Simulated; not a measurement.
Reaction (formal exchange of groups at the Si–O bond): `C[SiH](O)O[SiH3]` + `[AlH3]` → `C[SiH]([AlH2])O[SiH3]` + H₂O

Program: an electronic-structure code. Geometries: PBE0-D4/def2-TZVP. ΔE: electronic, gas phase. CBS: MP2 limit from def2 TZ/QZ plus the TZ coupled-cluster correction, frozen cores. This one scheme is used for every species. One conformer a species, not always the lowest.

`C[SiH](O)O[SiH3]`:

Z-matrix (Å, degrees):
```
C
Si 1 1.849
H 1 1.093 2 110.7
H 1 1.092 2 110.6 3 -119.7
H 1 1.092 2 110.8 3 120.1
O 2 1.644 1 106.3 3 58.6
O 2 1.637 1 111.1 3 -62.4
H 2 1.485 1 113.0 3 179.6
H 6 0.958 2 117.9 1 172.0
Si 7 1.634 2 144.7 1 61.2
H 10 1.486 7 110.2 2 81.9
H 10 1.488 7 110.7 2 -38.6
H 10 1.484 7 108.4 2 -158.5
```

`[AlH3]`:

```xyz
4

Al    0.000    0.000    0.000
H     0.555    0.644    1.338
H    -1.492   -0.533   -0.064
H     0.937   -0.112   -1.274
```

`C[SiH]([AlH2])O[SiH3]`:

```xyz
14

C    -0.435    1.753   -0.712
Si   -0.639    0.071    0.090
Al   -1.405    0.175    2.435
O     0.794   -0.751    0.013
Si    1.746   -1.621   -0.988
H    -1.382    2.298   -0.690
H    -0.128    1.649   -1.756
H     0.316    2.355   -0.195
H    -1.645   -0.684   -0.729
H    -0.696   -0.651    3.594
H    -2.661    1.080    2.813
H     0.949   -2.666   -1.687
H     2.374   -0.740   -2.009
H     2.810   -2.268   -0.181
```

H₂O:

Z-matrix (Å, degrees):
```
O
H 1 0.960
H 1 0.960 2 105.1
```

```
                species  MP2/CBS(def2) energy (Eh)
     `C[SiH](O)O[SiH3]`                 -771.44917
               `[AlH3]`                 -243.75528
`C[SiH]([AlH2])O[SiH3]`                 -938.78744
                    H₂O                  -76.36589
```

Problem. Work out ΔE.

Solution. ΔE = (-938.78744) + (-76.36589) − (-771.44917) − (-243.75528) = 0.05112 Eh = +32.1 kcal/mol. CCSD(T)/CBS gives +30.3 kcal/mol.

Largest T1 diagnostic among the species: 0.011.

In def2-TZVPP, CCSD(T) changes the Hartree–Fock value by −5.5 kcal/mol (the triples alone add −0.7 kcal/mol) and MP2 changes it by −3.7 kcal/mol. From PBE to PBE0 (25 % exact exchange), in def2-TZVPP and without D4, ΔE moves by +1.7 kcal/mol.

Wall times of runs on species here (3 to 14 atoms): PBE0-D4/def2-TZVPP single point (4 runs), 0.2 to 4.1 s each on 2 to 4 threads, plus one NVIDIA H100 GPU for one of the runs; PBE0-D4/def2-TZVP vibrational analysis (2 runs), 0.8 to 6 s each on 2 threads; CCSD(T)/def2-TZVPP single point (4 runs), 0.3 s to 13 min each on 2 to 4 threads, plus one NVIDIA H100 GPU for one of the runs; PBE0-D4/def2-TZVP relaxation (4 runs), 0.8 s to 1.9 min each on 2 to 4 threads, plus one NVIDIA H100 GPU for one of the runs. They ran on AMD EPYC 7R13 or Arm Neoverse V2 (where recorded). Some hosts and some GPUs were shared, and the program was a development build.
